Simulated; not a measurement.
A further run on (ClBe-mu-OH)2 (Be₂Cl₂O₂H₂).

```yaml
crystal:
  periodic: [false, false, false]
  atoms:
    - {symbol: Be, position_ang: [-0.382828, 0.968756, 0.456638]}
    - {symbol: Cl, position_ang: [-1.004895, 2.551379, 1.205028]}
    - {symbol: O, position_ang: [0.386487, 0.570265, -0.885400]}
    - {symbol: Be, position_ang: [0.381357, -0.968816, -0.457487]}
    - {symbol: Cl, position_ang: [1.007921, -2.551044, -1.202994]}
    - {symbol: O, position_ang: [-0.388615, -0.570446, 0.884197]}
    - {symbol: H, position_ang: [0.720133, 1.058641, -1.642486]}
    - {symbol: H, position_ang: [-0.719550, -1.058745, 1.642515]}
basis:
  gaussian: {orbitals: def2-mTZVP}
hamiltonian: {xc: {name: HF}, dispersion: d4}
scf: {lower_state_search: off}
output: {forces: true}
```

```sh
$ dft run in.yaml --threads 2 --pin off --events-out ev --progress --plain --max-ram 4352MiB
```

It prints (some lines left out):

```
Functional definition: HF
1156 factors; integrals over basis functions are off by at most 8.8e-4 eV
mean field evaluation 1: about -29917.3850 eV, gradient 4.5e1 eV
mean field evaluation 2: about -29917.5051 eV, gradient 4.6e1 eV
mean field evaluation 4: about -29921.5071 eV, gradient 3.2e0 eV
mean field evaluation 8: about -29921.5474 eV, gradient 1.7e-1 eV
mean field -29921.54760827 eV, -1099.5965930505 hartree, gradient 2.9e-6 eV, S^2 0.000000; 0 other end points of the search recorded, 0 dependent functions left out
reference -29921.54760827 eV, -1099.5965930505 hartree; 30, 30 occupied and 90, 90 virtual orbitals, 1156 factors
Total energy: -29922.15480185 eV, -1099.6189070030 hartree
Atom 0 at    -0.382828     0.968756     0.456638 Å, force     0.263197    -0.661715    -0.310070 eV/Å
Atom 1 at    -1.004895     2.551379     1.205028 Å, force     0.032440    -0.084011    -0.040492 eV/Å
Atom 2 at     0.386487     0.570265    -0.885400 Å, force     0.129255     0.187125    -0.292907 eV/Å
Atom 3 at     0.381357    -0.968816    -0.457487 Å, force    -0.258419     0.661853     0.313614 eV/Å
Atom 4 at     1.007921    -2.551044    -1.202994 Å, force    -0.034090     0.084177     0.039224 eV/Å
Atom 5 at    -0.388615    -0.570446     0.884197 Å, force    -0.128352    -0.187976     0.291748 eV/Å
Atom 6 at     0.720133     1.058641    -1.642486 Å, force    -0.413990    -0.604498     0.938518 eV/Å
Atom 7 at    -0.719550    -1.058745     1.642515 Å, force     0.409960     0.605047    -0.939635 eV/Å
Dipole moment:    -0.000893    -0.000088    -0.000758 e Å
Checks for a lower state left out: stability, starts, cluster_reference, orbital_swaps, neighbouring_geometries, increment
```

Run time 1.4 s (2 threads of Intel Xeon Platinum 8488C on a shared host).
